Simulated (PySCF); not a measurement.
Molecule: SMILES C=C(C)[SiH2]C, C$_{4}$H$_{10}$Si.

Geometry:
```json
{"atom": "C1", "x (Å)": "-1.484", "y (Å)": "1.465", "z (Å)": "0.633"}
{"atom": "C2", "x (Å)": "-0.909", "y (Å)": "0.362", "z (Å)": "0.132"}
{"atom": "C3", "x (Å)": "-1.583", "y (Å)": "-0.482", "z (Å)": "-0.914"}
{"atom": "Si4", "x (Å)": "0.792", "y (Å)": "-0.165", "z (Å)": "0.742"}
{"atom": "C5", "x (Å)": "2.016", "y (Å)": "-0.296", "z (Å)": "-0.682"}
{"atom": "H6", "x (Å)": "-0.993", "y (Å)": "2.080", "z (Å)": "1.394"}
{"atom": "H7", "x (Å)": "-2.475", "y (Å)": "1.798", "z (Å)": "0.301"}
{"atom": "H8", "x (Å)": "-1.694", "y (Å)": "-1.525", "z (Å)": "-0.574"}
{"atom": "H9", "x (Å)": "-0.986", "y (Å)": "-0.519", "z (Å)": "-1.841"}
{"atom": "H10", "x (Å)": "-2.582", "y (Å)": "-0.097", "z (Å)": "-1.170"}
{"atom": "H11", "x (Å)": "0.686", "y (Å)": "-1.505", "z (Å)": "1.409"}
{"atom": "H12", "x (Å)": "1.267", "y (Å)": "0.830", "z (Å)": "1.753"}
{"atom": "H13", "x (Å)": "2.102", "y (Å)": "0.664", "z (Å)": "-1.212"}
{"atom": "H14", "x (Å)": "3.015", "y (Å)": "-0.578", "z (Å)": "-0.315"}
{"atom": "H15", "x (Å)": "1.695", "y (Å)": "-1.061", "z (Å)": "-1.406"}
```

Geometry PBE0-D3(BJ)/def2-SVP throughout; GIAO in PySCF 2.14, gas phase, one conformer, non-relativistic; equivalent atoms averaged; functional PBE0.

Question: How do the shifts δ (against TMS at the same level) depend on the basis set? (a selection of nuclei; ppm; last column core-seconds on 1 thread of an Arm Neoverse V1, shared host)

Answer: 
| basis set | functions | C2 | C3 | C5 | Si4 | H6 | H7 | H11/H12 | H8/H9/H10 | H13/H14/H15 | core-s |
| --- | --- | --- | --- | --- | --- | --- | --- | --- | --- | --- | --- |
| STO-3G | 39 | 116.0 | 26.2 | -2.0 | -38.6 | 5.34 | 5.33 | 2.15 | 1.45 | 0.04 | 3.3 |
| 6-31G | 69 | 138.6 | 25.4 | -5.8 | -13.9 | 6.07 | 6.05 | 4.16 | 2.07 | 0.32 | 6 |
| 6-31G* | 94 | 135.7 | 24.1 | -5.4 | -12.2 | 5.72 | 5.67 | 4.60 | 1.86 | 0.18 | 8 |
| def2-SVP | 124 | 141.7 | 23.3 | -5.9 | -35.8 | 5.62 | 5.72 | 4.36 | 1.77 | 0.16 | 9.7 |
| pcSseg-1 | 142 | 152.0 | 25.4 | -6.4 | -32.6 | 5.85 | 5.90 | 4.31 | 1.93 | 0.25 | 10 |
| 6-311+G(2d,p) | 203 | 152.0 | 24.3 | -6.1 | -32.4 | 5.80 | 5.91 | 4.60 | 1.94 | 0.21 | 21 |
| def2-TZVP | 221 | 153.7 | 25.1 | -6.3 | -33.1 | 5.85 | 5.92 | 4.61 | 1.94 | 0.18 | 25 |

Question: Which nucleus among those listed moves most, in ppm?

Answer: C2 (fully substituted alkene carbon): from 116.0 ppm with STO-3G to 153.7 ppm with def2-TZVP. The smallest spread is 0.27 ppm, at H13/H14/H15. Proton shifts span only some 12 ppm, so a few tenths of a ppm matter as much there as several ppm in carbon.

Question: Taking the largest basis, def2-TZVP (221 functions), as the yardstick, rank the others by their worst heavy-atom deviation.

Answer: pcSseg-1 1.7 ppm (142 functions), 6-311+G(2d,p) 1.7 ppm (203 functions), def2-SVP 11.9 ppm (124 functions), 6-31G 19.2 ppm (69 functions), 6-31G* 20.9 ppm (94 functions), STO-3G 37.7 ppm (39 functions).

A small basis that lands close on one nucleus may do so by chance; judge by the trend and by all nuclei.
